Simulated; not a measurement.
Fractional charge and spin in the 6p shell of protactinium: the spin-up occupation runs from 2 to 3 and the spin-down occupation from 2 to 3; the fullest corner is Pa3+, [Hg] 5f(up 1, down 1) 6p(up 3, down 3). All-electron calculation, scalar-relativistic Kohn-Sham, LDA (Slater exchange, Perdew-Wang correlation), spin-polarised, spherical densities, finite nucleus; Fermi nuclear charge, rms radius of each element as measured or else 0.836 A^(1/3) + 0.57 fm. Program: a radial shooting solver on a logarithmic mesh with Libxc functionals. Energy (eV) minus the two flat planes that join the four corners (they meet along the diagonal where the two added fractions sum to one electron); zero is where a piecewise linear energy would lie.

down \ up,2,2.25,2.5,2.75,3
2,0.000,-1.110,-1.476,-1.104,0.000
2.25,-1.110,-1.433,-1.019,0.125,-1.060
2.5,-1.476,-1.019,0.167,-0.979,-1.409
2.75,-1.104,0.125,-0.979,-1.369,-1.053
3,0.000,-1.060,-1.409,-1.053,0.000

Corners above the fullest one (they belong to Pa4+ and the next ion): (up 3, down 2) 50.041 eV, (up 2, down 3) 50.041 eV, (up 2, down 2) 112.29 eV. With half an added electron in each spin the energy lies 0.167 eV from the planes, and with half an added electron in spin up alone -1.476 eV. The planes are only a guide here: the flat-plane condition holds for ground states with one frontier orbital, while this shell lies below other occupied shells, so the corners above the fullest one are inner-hole states and not the ground states of those ions.

Timing: 15 timed runs behind this took 0.38 to 0.41 s of wall time each (median 0.39 s), on one thread (processor not recorded).
